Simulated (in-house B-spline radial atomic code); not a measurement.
Ionisation energies along the 36-electron series, configuration [Ar] 3d10 4s2 4p6, as differences of self-consistent energies. Dirac energy differences include first-order Breit, QED and recoil terms. NIST's values go from ground level to ground level; the uncertainty of those that are theory runs from under 0.1 % in few-electron ions to several per cent in heavy many-electron ones. Computed with an all-electron radial atomic-structure program (B-spline basis): Dirac-Hartree-Fock, average of the configuration, finite nuclei.

For ions that NIST doesn't list, the configuration is carried over from the isoelectronic series.

```tsv
ion	configuration after	ionisation energy (eV)	IE/(q+1)² (eV)	Breit and QED recoil part (eV)	tabulated value (eV)	tabulated kind	computed minus tabulated (eV)
Ds74+	[Ar] 3d10 4s2 4p5	6272.4	1.1151	-11.628	5990	tabulated theory	282
Rg75+	[Ar] 3d10 4s2 4p5	6439.7	1.1149	-12.122	-	-	-
Cn76+	[Ar] 3d10 4s2 4p5	6609.7	1.1148	-12.633	-	-	-
Fl78+	[Ar] 3d10 4s2 4p5	6958.6	1.115	-13.709	-	-	-
Mc79+	[Ar] 3d10 4s2 4p5	7137.6	1.1153	-14.275	-	-	-
Lv80+	[Ar] 3d10 4s2 4p5	7319.7	1.1156	-14.86	-	-	-
Ts81+	[Ar] 3d10 4s2 4p5	7505.0	1.1162	-15.464	-	-	-
Og82+	[Ar] 3d10 4s2 4p5	7693.5	1.1168	-16.088	-	-	-
```

Where a p, d or f electron is removed, the computed value is a mean over both j, so it misses the tabulated one by a part of the spin-orbit splitting; averaging over terms and missing correlation add to the gap, relatively most at low charge.

Run times: 16 timed runs behind this took 0.38 to 1.6 s of wall time each (median 0.58 s), on one thread (processor not recorded).
